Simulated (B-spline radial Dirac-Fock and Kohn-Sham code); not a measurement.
## Energy-loss ionisation edge M2 (3p1/2) of Se

System: neutral selenium, 1s2 2s2 2p6 3s2 3p6 3d10 4s2 4p4. Level of theory: the first Born approximation with generalised oscillator strengths from a Dirac-Hartree-Slater potential (longitudinal and transverse terms; continuum final states only, so no white lines or fine structure); a B-spline atomic structure program. The edge is taken at 166.5 eV (tabulated value).

Generalised oscillator strength df/dE of the whole subshell in 10⁻³ per eV, against momentum transfer:

```tsv
q (1/a₀)	10 eV above	15 eV above	20 eV above	200 eV above
0.0400	1.35	1.42	1.47	1.76
0.0695	1.35	1.42	1.47	1.76
0.121	1.35	1.42	1.47	1.76
0.210	1.35	1.42	1.47	1.77
0.365	1.35	1.42	1.48	1.79
0.634	1.35	1.42	1.49	1.84
1.10	1.41	1.47	1.56	2.01
1.91	1.65	1.67	1.74	2.53
3.33	1.46	1.48	1.51	3.32
5.78	0.412	0.423	0.430	1.46
10.0	0.0303	0.0313	0.0318	0.0900
17.5	0.000573	0.000598	0.000617	0.00141
30.3	4.73e-05	4.94e-05	5.13e-05	0.000108
```

As q goes to zero the values tend to the optical oscillator strength. At 200 eV above the edge the largest value on this grid is at q = 3.33 per a₀; a free electron at rest would take up the loss of 366 eV at q = 5.19 per a₀, where the Bethe ridge forms once the loss is well above the edge energy.

Values without a named source are computed, but for edge energies of neutral atoms, which are taken from tables.
